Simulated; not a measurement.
Calculated with an electronic-structure code (gas phase, PBE0-D4/def2-TZVP geometries, no zero-point term in ΔE). CCSD(T)/CBS adds triple-zeta CCSD(T) − MP2 to the extrapolated MP2 energy (def2 sets, frozen cores). This one scheme is used for every species. One conformer a species, not always the lowest.

Consider the formal hydrolysis of the Si–C bond: `OC[SiH]1BO1` + H₂O → `O[SiH]1BO1` + CH₃OH.

`OC[SiH]1BO1`:

```xyz
10

O    -0.225   -0.221    2.090
C     0.253    0.658    1.082
Si    0.645   -0.267   -0.512
B    -0.338   -0.075   -2.131
O    -0.860   -0.876   -1.193
H    -1.026   -0.645    1.770
H    -0.453    1.475    0.882
H     1.162    1.121    1.478
H     1.574   -1.394   -0.252
H    -0.731    0.222   -3.214
```

H₂O:

```xyz
3

O     0.117    0.135    0.346
H     0.346    0.475   -0.522
H    -0.463   -0.610    0.177
```

`O[SiH]1BO1`:

Z-matrix (Å, degrees):
```
Si
B 1 1.884
O 1 1.735 2 43.6
O 1 1.634 2 123.1 3 -92.8
H 1 1.481 2 126.9 3 79.2
H 2 1.190 1 167.1 3 174.4
H 4 0.959 1 118.1 2 150.1
```

CH₃OH:

Cartesian coordinates in Å:
```
C -0.290 -0.044 -0.202
O 1.031 -0.263 0.236
H -0.458 -0.705 -1.053
H -0.455 0.988 -0.535
H -1.032 -0.286 0.569
H 1.203 0.311 0.985
```

```
      species  CCSD(T)/def2-TZVPP energy (Eh)
`OC[SiH]1BO1`                      -505.15007
          H₂O                       -76.33701
 `O[SiH]1BO1`                      -465.97494
        CH₃OH                      -115.55534
```

(1) Work out ΔE.

Largest T1 diagnostic among the species: 0.016.

## Answers

(1) ΔE = (-465.97494) + (-115.55534) − (-505.15007) − (-76.33701) = -0.04320 Eh = -1.18 eV. CCSD(T)/CBS gives -1.16 eV.

From PBE to PBE0 (25 % exact exchange), in def2-TZVPP and without D4, ΔE moves by −0.07 eV. In def2-TZVPP, CCSD(T) changes the Hartree–Fock value by +0.26 eV (the triples alone add +0.04 eV) and MP2 changes it by +0.23 eV.

Wall times of runs on species here (3 to 10 atoms): PBE0-D4/def2-TZVPP single point (4 runs), 0.2 to 2.6 s each on 2 to 4 threads; PBE0-D4/def2-TZVP relaxation (4 runs), 0.8 to 48 s each on 2 to 4 threads; CCSD(T)/def2-TZVPP single point (4 runs), 0.3 s to 1.8 min each on 2 to 4 threads; PBE0-D4/def2-TZVP vibrational analysis (3 runs), 0.8 to 72 s each on 2 threads. The processor was Arm Neoverse V1 (where recorded). Some hosts were shared, so the times are rough. The program was a development build.
